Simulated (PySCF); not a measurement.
PySCF job for CH8N2O2Si, SMILES CN[Si](N)(O)O, PBE0/def2-TZVP. Geometry optimised at B3LYP-D3(BJ)/def2-SVP. This is a generated structure with no PubChem entry under its InChIKey; it may be hypothetical. The values are those of a single conformer.

```python
import numpy as np
from pyscf import gto, scf, dft, lo
from pyscf.data import radii
from pyscf.prop.polarizability import rks as pol

mol = gto.M(
    atom='''
    C     2.34223542    0.10848906    0.59470605
    N     1.06913020    0.75503322    0.34349982
    Si   -0.39169157   -0.01365851   -0.10558839
    N    -1.33315339    1.21569048   -0.86059383
    O    -1.36338191   -0.69240313    1.07825484
    O     0.06014341   -1.34977434   -0.99193706
    H     2.60787193    0.06445681    1.66899739
    H     2.29933349   -0.92370036    0.21825379
    H     3.17262298    0.61326228    0.06779393
    H     1.03474220    1.74052079    0.58088158
    H    -0.92416809    1.75830164   -1.61525519
    H    -2.32135987    1.05331885   -1.02836820
    H    -1.72276160   -0.07793791    1.72779907
    H    -0.44194107   -2.14558342   -0.78098555
    ''',
    basis='def2-TZVP',
    charge=0,
    spin=0,
    max_memory=1600,
    verbose=4,
)
mf = dft.RKS(mol, xc='pbe0').density_fit(auxbasis='def2-universal-jkfit')
mf.grids.level = 3
mf.conv_tol = 1e-10
mf.max_cycle = 100
mf.kernel()
mf.analyze()

# [left out here: the lines that compute and print the populations, bond orders and multipoles]
```

Output:

```
PySCF version 2.14.0

[INPUT] verbose = 4
[INPUT] num. atoms = 14
[INPUT] num. electrons = 58
[INPUT] charge = 0
[INPUT] spin (= nelec alpha-beta = 2S) = 0
[INPUT] symmetry False subgroup None
[INPUT] Mole.unit = angstrom
[INPUT] Symbol           X                Y                Z      unit          X                Y                Z       unit  Magmom
[INPUT]  1 C      2.342235420000   0.108489060000   0.594706050000 AA    4.426183463056   0.205014610912   1.123831559122 Bohr   0.0
[INPUT]  2 N      1.069130200000   0.755033220000   0.343499820000 AA    2.020363269501   1.426806000748   0.649120583637 Bohr   0.0
[INPUT]  3 Si    -0.391691570000  -0.013658510000  -0.105588390000 AA   -0.740189792601  -0.025810843170  -0.199533139034 Bohr   0.0
[INPUT]  4 N     -1.333153390000   1.215690480000  -0.860593830000 AA   -2.519294789135   2.297322059441  -1.626286643191 Bohr   0.0
[INPUT]  5 O     -1.363381910000  -0.692403130000   1.078254840000 AA   -2.576418413086  -1.308452283492   2.037606340087 Bohr   0.0
[INPUT]  6 O      0.060143410000  -1.349774340000  -0.991937060000 AA    0.113654573097  -2.550703832566  -1.874489376206 Bohr   0.0
[INPUT]  7 H      2.607871930000   0.064456810000   1.668997390000 AA    4.928163715641   0.121805717763   3.153947969714 Bohr   0.0
[INPUT]  8 H      2.299333490000  -0.923700360000   0.218253790000 AA    4.345110565140  -1.745540701562   0.412439888748 Bohr   0.0
[INPUT]  9 H      3.172622980000   0.613262280000   0.067793930000 AA    5.995388528701   1.158897751726   0.128111960608 Bohr   0.0
[INPUT] 10 H      1.034742200000   1.740520790000   0.580881580000 AA    1.955379367530   3.289107607212   1.097707097005 Bohr   0.0
[INPUT] 11 H     -0.924168090000   1.758301640000  -1.615255190000 AA   -1.746424583162   3.322708543974  -3.052389930382 Bohr   0.0
[INPUT] 12 H     -2.321359870000   1.053318850000  -1.028368200000 AA   -4.386734390856   1.990484148342  -1.943334253212 Bohr   0.0
[INPUT] 13 H     -1.722761600000  -0.077937910000   1.727799070000 AA   -3.255547601918  -0.147281304621   3.265067040578 Bohr   0.0
[INPUT] 14 H     -0.441941070000  -2.145583420000  -0.780985550000 AA   -0.835147585497  -4.054565041208  -1.475848796743 Bohr   0.0

nuclear repulsion = 340.412012458834
number of shells = 100
number of NR pGTOs = 357
number of NR cGTOs = 240
basis = def2-TZVP
ecp = {}


[settings echo left out]
init E= -592.647592914456
  HOMO = -0.294339700827535  LUMO = -0.0362541771144649  gap/eV = 7.02286
cycle= 1 E= -592.016363930704  delta_E= 0.631  |g|= 1.06  |ddm|= 2.72
  HOMO = -0.14910646635886  LUMO = 0.0471455838402407  gap/eV = 5.34029
cycle= 2 E= -591.799730502928  delta_E= 0.217  |g|= 1.52  |ddm|= 1.81
  HOMO = -0.239668664879727  LUMO = 0.0225924448947147  gap/eV = 7.13649
cycle= 3 E= -592.217456068842  delta_E= -0.418  |g|= 0.107  |ddm|= 1.25
  HOMO = -0.252291937828552  LUMO = 0.0226750474249436  gap/eV = 7.48223
cycle= 4 E= -592.218920305854  delta_E= -0.00146  |g|= 0.0615  |ddm|= 0.0953
  HOMO = -0.246548296969875  LUMO = 0.0242922891890973  gap/eV = 7.36995
cycle= 5 E= -592.219664656837  delta_E= -0.000744  |g|= 0.00704  |ddm|= 0.0385
  HOMO = -0.24673502069595  LUMO = 0.024238579861411  gap/eV = 7.37357
cycle= 6 E= -592.219673221611  delta_E= -8.56e-06  |g|= 0.00229  |ddm|= 0.00482
  HOMO = -0.246711224537614  LUMO = 0.0241966461241565  gap/eV = 7.37178
cycle= 7 E= -592.219674265811  delta_E= -1.04e-06  |g|= 0.000554  |ddm|= 0.00163
  HOMO = -0.246762478600385  LUMO = 0.0241926854759121  gap/eV = 7.37307
cycle= 8 E= -592.21967431426  delta_E= -4.84e-08  |g|= 0.000261  |ddm|= 0.000501
  HOMO = -0.246734315262249  LUMO = 0.0241956429979286  gap/eV = 7.37238
cycle= 9 E= -592.219674327593  delta_E= -1.33e-08  |g|= 4.71e-05  |ddm|= 0.000189
  HOMO = -0.246734954284284  LUMO = 0.0241970472189226  gap/eV = 7.37244
cycle= 10 E= -592.219674327986  delta_E= -3.93e-10  |g|= 1.69e-05  |ddm|= 3.91e-05
  HOMO = -0.246736169559438  LUMO = 0.0241967761461483  gap/eV = 7.37246
cycle= 11 E= -592.219674328039  delta_E= -5.34e-11  |g|= 3.8e-06  |ddm|= 1.43e-05
  HOMO = -0.246735702116321  LUMO = 0.0241967961951113  gap/eV = 7.37245
Extra cycle  E= -592.219674328039  delta_E=    0  |g|= 5.47e-06  |ddm|= 5.48e-06
converged SCF energy = -592.219674328039
**** SCF Summaries ****
Total Energy =                        -592.219674328038991
Nuclear Repulsion Energy =             340.412012458834113
One-electron Energy =                -1492.611450240217209
Two-electron Energy =                  559.979763453344162
Two-electron Coulomb Energy =          620.085628888109227
DFT Exchange-Correlation Energy =      -60.105865434765029
HOMO-LUMO gap [eV] =                     7.372448796915380
**** MO energy ****
MO #1   energy= -66.2669400040422  occ= 2
MO #2   energy= -19.194381788784   occ= 2
MO #3   energy= -19.1898396433331  occ= 2
MO #4   energy= -14.3573073524669  occ= 2
MO #5   energy= -14.3560638994866  occ= 2
MO #6   energy= -10.2364280149137  occ= 2
[...]
pop of  2 Si 6px          0.00020
pop of  2 Si 6py          0.00020
pop of  2 Si 6pz          0.00014
pop of  2 Si 3dxy         0.01312
pop of  2 Si 3dyz         0.01471
pop of  2 Si 3dz^2        0.01948
pop of  2 Si 3dxz         0.01825
pop of  2 Si 3dx2-y2      0.01060
pop of  2 Si 4dxy         0.00444
pop of  2 Si 4dyz         0.00354
pop of  2 Si 4dz^2        0.00176
pop of  2 Si 4dxz         0.00299
pop of  2 Si 4dx2-y2      0.00319
pop of  2 Si 4f-3         0.00110
pop of  2 Si 4f-2         0.00130
pop of  2 Si 4f-1         0.00132
pop of  2 Si 4f+0         0.00110
pop of  2 Si 4f+1         0.00091
pop of  2 Si 4f+2         0.00081
pop of  2 Si 4f+3         0.00142
pop of  3 N 1s            1.99993
pop of  3 N 2s            1.34698
pop of  3 N 3s            0.00275
pop of  3 N 4s            0.00260
pop of  3 N 5s            0.00018
pop of  3 N 2px           1.27205
pop of  3 N 2py           1.55996
pop of  3 N 2pz           1.53698
pop of  3 N 3px           0.00176
pop of  3 N 3py           0.01520
pop of  3 N 3pz           0.01367
pop of  3 N 4px           0.00103
pop of  3 N 4py           0.00132
pop of  3 N 4pz           0.00087
pop of  3 N 3dxy          0.00158
pop of  3 N 3dyz          0.00250
pop of  3 N 3dz^2         0.00115
pop of  3 N 3dxz          0.00101
pop of  3 N 3dx2-y2       0.00121
pop of  3 N 4dxy          0.00021
pop of  3 N 4dyz          0.00038
pop of  3 N 4dz^2         0.00012
pop of  3 N 4dxz          0.00007
pop of  3 N 4dx2-y2       0.00029
pop of  3 N 4f-3          0.00010
pop of  3 N 4f-2          0.00051
pop of  3 N 4f-1          0.00045
pop of  3 N 4f+0          0.00016
pop of  3 N 4f+1          0.00023
pop of  3 N 4f+2          0.00024
pop of  3 N 4f+3          0.00042
pop of  4 O 1s            1.99996
pop of  4 O 2s            1.64835
pop of  4 O 3s            0.00398
pop of  4 O 4s            0.00136
pop of  4 O 5s            0.00015
pop of  4 O 2px           1.76597
pop of  4 O 2py           1.72862
pop of  4 O 2pz           1.60127
pop of  4 O 3px           0.00570
pop of  4 O 3py           0.00339
pop of  4 O 3pz           0.00507
pop of  4 O 4px           0.00110
pop of  4 O 4py           0.00104
pop of  4 O 4pz           0.00113
pop of  4 O 3dxy          0.00290
pop of  4 O 3dyz          0.00402
pop of  4 O 3dz^2         0.00071
pop of  4 O 3dxz          0.00187
pop of  4 O 3dx2-y2       0.00246
pop of  4 O 4dxy          0.00029
pop of  4 O 4dyz          0.00030
pop of  4 O 4dz^2         0.00015
pop of  4 O 4dxz          0.00033
pop of  4 O 4dx2-y2       0.00027
pop of  4 O 4f-3          0.00001
pop of  4 O 4f-2          0.00041
pop of  4 O 4f-1          0.00015
pop of  4 O 4f+0          0.00011
pop of  4 O 4f+1          0.00027
pop of  4 O 4f+2          0.00017
pop of  4 O 4f+3          0.00002
pop of  5 O 1s            1.99996
pop of  5 O 2s            1.64606
pop of  5 O 3s            0.00376
pop of  5 O 4s            0.00125
pop of  5 O 5s            0.00013
pop of  5 O 2px           1.78418
pop of  5 O 2py           1.47042
pop of  5 O 2pz           1.83477
pop of  5 O 3px           0.00439
pop of  5 O 3py           0.00410
pop of  5 O 3pz           0.00509
pop of  5 O 4px           0.00082
pop of  5 O 4py           0.00146
pop of  5 O 4pz           0.00095
pop of  5 O 3dxy          0.00308
pop of  5 O 3dyz          0.00280
pop of  5 O 3dz^2         0.00237
pop of  5 O 3dxz          0.00308
pop of  5 O 3dx2-y2       0.00131
pop of  5 O 4dxy          0.00023
pop of  5 O 4dyz          0.00036
pop of  5 O 4dz^2         0.00026
pop of  5 O 4dxz          0.00036
pop of  5 O 4dx2-y2       0.00020
pop of  5 O 4f-3          0.00011
pop of  5 O 4f-2          0.00009
pop of  5 O 4f-1          0.00018
pop of  5 O 4f+0          0.00015
pop of  5 O 4f+1          0.00005
pop of  5 O 4f+2          0.00016
pop of  5 O 4f+3          0.00039
pop of  6 H 1s            0.89371
pop of  6 H 2s            0.00390
pop of  6 H 3s            0.00227
pop of  6 H 2px           0.00013
pop of  6 H 2py           0.00011
pop of  6 H 2pz           0.00082
pop of  7 H 1s            0.86299
pop of  7 H 2s            0.00462
pop of  7 H 3s            0.00247
pop of  7 H 2px           0.00009
pop of  7 H 2py           0.00073
pop of  7 H 2pz           0.00018
pop of  8 H 1s            0.88668
pop of  8 H 2s            0.00401
pop of  8 H 3s            0.00225
pop of  8 H 2px           0.00046
pop of  8 H 2py           0.00031
pop of  8 H 2pz           0.00023
pop of  9 H 1s            0.75439
pop of  9 H 2s            0.00511
pop of  9 H 3s            0.00374
pop of  9 H 2px           0.00026
pop of  9 H 2py           0.00073
pop of  9 H 2pz           0.00161
pop of  10 H 1s           0.74663
pop of  10 H 2s           0.00525
pop of  10 H 3s           0.00373
pop of  10 H 2px          0.00024
pop of  10 H 2py          0.00115
pop of  10 H 2pz          0.00108
pop of  11 H 1s           0.74954
pop of  11 H 2s           0.00526
pop of  11 H 3s           0.00371
pop of  11 H 2px          0.00068
pop of  11 H 2py          0.00096
pop of  11 H 2pz          0.00084
pop of  12 H 1s           0.63170
pop of  12 H 2s           0.00712
pop of  12 H 3s           0.00585
pop of  12 H 2px          0.00147
pop of  12 H 2py          0.00130
pop of  12 H 2pz          0.00111
pop of  13 H 1s           0.62725
pop of  13 H 2s           0.00749
pop of  13 H 3s           0.00589
pop of  13 H 2px          0.00150
pop of  13 H 2py          0.00087
pop of  13 H 2pz          0.00153
 [note: PySCF takes these on meta-Lowdin orbitals]
 ** Mulliken atomic charges  **
charge of    0C =     -0.22840
charge of    1N =     -0.60440
charge of    2Si =      1.39670
charge of    3N =     -0.76590
charge of    4O =     -0.78153
charge of    5O =     -0.77254
charge of    6H =      0.09907
charge of    7H =      0.12893
charge of    8H =      0.10605
charge of    9H =      0.23415
charge of   10H =      0.24193
charge of   11H =      0.23901
charge of   12H =      0.35146
charge of   13H =      0.35547
Dipole moment(X, Y, Z, Debye): -0.78979,  1.41978,  0.45545
Mulliken charges [-0.2713 -0.4253  0.6914 -0.6405 -0.5428 -0.5427  0.114   0.1454  0.1173
  0.2191  0.2416  0.2411  0.3224  0.3302] spin [0. 0. 0. 0. 0. 0. 0. 0. 0. 0. 0. 0. 0. 0.]
lowdin charges [-0.3603 -0.0898 -0.2357 -0.2495 -0.1343 -0.1155  0.1048  0.124   0.1085
  0.1721  0.1601  0.1581  0.1757  0.1818] spin [0. 0. 0. 0. 0. 0. 0. 0. 0. 0. 0. 0. 0. 0.]
meta_lowdin charges [-0.2284 -0.6044  1.3967 -0.7659 -0.7815 -0.7725  0.0991  0.1289  0.1061
  0.2342  0.2419  0.239   0.3515  0.3555] spin [0. 0. 0. 0. 0. 0. 0. 0. 0. 0. 0. 0. 0. 0.]
IAO charges [-0.2999 -0.7107  1.5687 -0.8902 -0.8247 -0.8185  0.1252  0.1576  0.1334
  0.2675  0.2754  0.2723  0.37    0.3739] spin [0. 0. 0. 0. 0. 0. 0. 0. 0. 0. 0. 0. 0. 0.]
bond order C1-N2: Mayer 0.963, Wiberg (Lowdin) 1.420
bond order C1-Si3: Mayer 0.030, Wiberg (Lowdin) 0.178
bond order N2-Si3: Mayer 1.171, Wiberg (Lowdin) 1.401
bond order Si3-N4: Mayer 1.158, Wiberg (Lowdin) 1.489
bond order Si3-O5: Mayer 1.170, Wiberg (Lowdin) 1.588
bond order Si3-O6: Mayer 1.187, Wiberg (Lowdin) 1.598
bond order C1-H7: Mayer 0.970, Wiberg (Lowdin) 0.932
bond order C1-H8: Mayer 0.967, Wiberg (Lowdin) 0.913
bond order C1-H9: Mayer 0.969, Wiberg (Lowdin) 0.930
bond order N2-H10: Mayer 0.912, Wiberg (Lowdin) 0.891
bond order N4-H11: Mayer 0.914, Wiberg (Lowdin) 0.953
bond order N4-H12: Mayer 0.918, Wiberg (Lowdin) 0.955
bond order Si3-H13: Mayer 0.028, Wiberg (Lowdin) 0.103
bond order O5-H13: Mayer 0.881, Wiberg (Lowdin) 1.026
bond order Si3-H14: Mayer 0.029, Wiberg (Lowdin) 0.107
bond order O6-H14: Mayer 0.874, Wiberg (Lowdin) 1.018
dipole / D [-0.7898  1.4198  0.4555] traceless quadrupole (Buckingham) / D A [[ 1.7537  0.447   2.7973]
 [ 0.447   0.5812 -0.0765]
 [ 2.7973 -0.0765 -2.3349]]
ESP charges [-0.2759 -0.4786  1.0012 -1.1863 -0.736  -0.7019  0.0832  0.1398  0.1118
  0.2995  0.4256  0.4383  0.4317  0.4476]
Isotropic polarizability 57.3070271368
Polarizability anisotropy 10.6411227886
 [note: PySCF takes this from the diagonal elements only, so it depends on the orientation; the rotation-invariant anisotropy also includes the off-diagonal elements (xy -0.677, xz 2.655, yz -0.914 bohr^3) and is larger]
```

The run converged.
